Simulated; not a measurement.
Reaction (ligand exchange at the Si–C bond): `F[SiH2][CH2][GeH3]` + H–F → `F[SiH2]F` + `[CH3][GeH3]`

Isolated molecules relaxed with PBE0-D4/def2-TZVP; ΔE leaves out vibrations. CCSD(T)/CBS adds triple-zeta CCSD(T) − MP2 to the extrapolated MP2 energy (def2 sets, frozen cores). This one scheme is used for every species. DFT in def2-TZVPP. For Ge outer-core shells are correlated without core-valence functions, which leaves a few kJ/mol of doubt a bond. Scalar relativity is left out up to krypton. One conformer a species, not always the lowest.

`F[SiH2][CH2][GeH3]`:

Z-matrix (Å, degrees):
```
Si
C 1 1.849
F 1 1.604 2 110.2
H 1 1.484 2 111.0 3 118.7
H 1 1.484 2 110.9 3 -118.7
Ge 2 1.964 1 113.7 3 179.8
H 2 1.094 1 109.8 3 59.0
H 2 1.094 1 109.9 3 -59.3
H 6 1.538 2 110.0 1 60.4
H 6 1.537 2 109.5 1 -179.6
H 6 1.538 2 110.0 1 -59.7
```

H–F:

Cartesian coordinates in Å:
```
F 0.263 0.051 -0.374
H -0.263 -0.051 0.374
```

`F[SiH2]F`:

Z-matrix (Å, degrees):
```
Si
F 1 1.586
F 1 1.586 2 108.0
H 1 1.474 2 108.5 3 117.4
H 1 1.474 2 108.5 3 -117.4
```

`[CH3][GeH3]`:

Cartesian coordinates in Å:
```
C 0.152 -0.703 -0.746
Ge -0.134 0.622 0.660
H -0.791 -0.937 -1.242
H 0.851 -0.320 -1.490
H 0.560 -1.621 -0.323
H -0.716 1.918 0.067
H 1.195 0.958 1.359
H -1.118 0.083 1.714
```

```tsv
level	ΔE (kJ/mol)	difference from CCSD(T)/CBS
B97M-V	-149.3	-12.3
CAM-B3LYP-D4	-149.4	-12.4
B2PLYP	-150.4	-13.4
revPBE	-138.5	-1.5
r2SCAN0	-144.5	-7.5
BHLYP	-157.7	-20.7
CCSD(T)/def2-SVP	-136.8	0.2
MP2/def2-TZVPP	-139.1	-2.1
CCSD(T)/def2-TZVPP	-139.8	-2.8
SCS-MP2/def2-QZVPP	-144.9	-7.9
CCSD(T)/CBS	-137.0	0
```

Largest T1 diagnostic among the species: 0.012.

The D4 term adds +9.8 kJ/mol with B3LYP and +5.5 kJ/mol with PBE0; it sums over pairs of atoms, weighted by their polarisabilities, and B3LYP, whose exchange is more repulsive, gets the larger term. Leaving LDA and LC-ωPBE aside and taking each functional with its dispersion term where it has one, the values, not all of them listed here, spread over 22.9 kJ/mol, from B2PLYP to revPBE-D4. LDA lies +6.0 kJ/mol from PBE without D4. In def2-TZVPP, CCSD(T) changes the Hartree–Fock value by +26.7 kJ/mol (the triples alone add +3.5 kJ/mol) and MP2 changes it by +27.5 kJ/mol.

B3LYP here is the variant with VWN-RPA as its local correlation; programs differ in this.

CCSD(T)/CBS has its own doubt, a few kJ/mol and more with outer-core shells, so smaller differences from it don't rank the levels.

Wall-clock times of runs on species here (2 to 11 atoms): LC-wPBE/def2-TZVPP single point, 0.55 s on 4 threads; PBE-D4/def2-TZVPP single point (4 runs), 0.2 to 2.6 s each on 2 to 4 threads; CAM-B3LYP-D4/def2-TZVPP single point (4 runs), 0.2 to 3.5 s each on 2 to 4 threads; B97M-V/def2-TZVPP single point (4 runs), 0.45 to 8 s each on 2 to 4 threads; CCSD(T)/def2-TZVPP single point (4 runs), 0.25 s to 1.8 min each on 2 to 4 threads; PBE0-D4/def2-TZVP vibrational analysis (4 runs), 1.2 s to 2.2 min each on 2 to 4 threads. The processor was Arm Neoverse V2 (where recorded). Some hosts were shared, so the times are rough. The program was a development build.
